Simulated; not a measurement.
Reactions of `C[CH2][In]([Cl])[Cl]`.

Program: an electronic-structure code. Geometries: PBE0-D4/def2-TZVP. ΔE: electronic, gas phase. CCSD(T)/CBS is the MP2 limit (def2-TZVPP, def2-QZVPP) plus CCSD(T) − MP2 in def2-TZVPP, frozen cores. This one scheme is used for every species. DFT in def2-TZVPP. B3LYP here is the variant with VWN-RPA as its local correlation; programs differ in this. def2 core potentials past Kr. For Br, Ge, In, V outer-core shells are correlated without core-valence functions, which leaves a few kJ/mol of doubt a bond. Scalar relativity is left out up to krypton. Each species was taken in one conformer, which may not be the lowest.

```
                                                                                                 reaction  ωB97M-V (eV)  B3LYP-D4 (eV)  MP2/CBS(def2) (eV)  ωB97X-V (eV)  CCSD(T)/CBS(def2) (eV)
                              `C[CH2][In]([Cl])[Cl]` + `CCCC(=O)O` → `CCCCC(=O)O` + `[CH3][In]([Cl])[Cl]`         -0.17          -0.13               -0.13         -0.17                   -0.14
                                             `C[CH2][In]([Cl])[Cl]` + HCl → `[Cl][In]([Cl])[Cl]` + ethane         -1.20          -1.19               -1.12         -1.22                   -1.14
                                     `C[CH2][In]([Cl])[Cl]` + `CCC(=O)O` → `CCOC(=O)CC` + `[Cl][InH][Cl]`          0.53           0.54                0.74          0.48                    0.63
                                                   `C[CH2][In]([Cl])[Cl]` + H₂ → `[Cl][InH][Cl]` + ethane         -0.42          -0.38               -0.20         -0.44                   -0.31
                                           `C[CH2][In]([Cl])[Cl]` + CH₃OH → `C[O][In]([Cl])[Cl]` + ethane         -0.25          -0.28               -0.23         -0.30                   -0.27
                                              `C[CH2][In]([Cl])[Cl]` + H–F → `[F][In]([Cl])[Cl]` + ethane         -0.58          -0.59               -0.40         -0.64                   -0.49
                    `C[CH2][In]([Cl])[Cl]` + `[OH][GeH2][Br]` → `C[CH2][In]([OH])[Cl]` + `[Cl][GeH2][Br]`          0.58           0.58                0.53          0.58                    0.54
                      `C[CH2][In]([Cl])[Cl]` + `C[Si](O)(O)Br` → `CO[Si](C)(O)Br` + `[CH3][In]([Cl])[Cl]`          0.41           0.38                0.52          0.38                    0.46
                                             `C[CH2][In]([Cl])[Cl]` + `CCCS` → `CCCSCC` + `[Cl][InH][Cl]`          0.23           0.27                0.34          0.21                    0.31
`C[CH2][In]([Cl])[Cl]` + `[NH2][V](=[O])([OH])[OH]` → `C[CH2][In]([NH2])[Cl]` + `[O]=[V]([OH])([OH])[Cl]`          0.22           0.23               -0.01          0.22                    0.18
```

Largest T1 diagnostic: 0.033, for `[NH2][V](=[O])([OH])[OH]`, so its coupled-cluster energy is less sure.

Wall-clock times of runs on species here (2 to 18 atoms): CCSD(T)/def2-QZVPP single point (5 runs), 0.15 s to 4.8 min each on 2 threads; B3LYP-D4/def2-TZVPP single point (25 runs), 0.1 to 23 s each on 2 to 4 threads, plus one NVIDIA H100 GPU for 6 of the runs; wB97M-V/def2-TZVPP single point (25 runs), 0.15 to 33 s each on 2 to 4 threads, plus one NVIDIA H100 GPU for 6 of the runs; B97M-V/def2-TZVPP single point (20 runs), 0.15 to 36 s each on 2 to 4 threads, plus one NVIDIA H100 GPU for 2 of the runs; CCSD(T)/def2-TZVPP single point (25 runs), 0.1 s to 4.9 min each on 2 to 4 threads, plus one NVIDIA H100 GPU for 8 of the runs; PBE0-D4/def2-TZVP vibrational analysis (18 runs), 0.15 s to 3.3 min each on 2 to 4 threads, plus one NVIDIA H100 GPU for 2 of the runs. They ran on various AMD EPYC, Arm Neoverse and Intel Xeon processors (where recorded). Some hosts and some GPUs were shared with other jobs. The program was a development build.
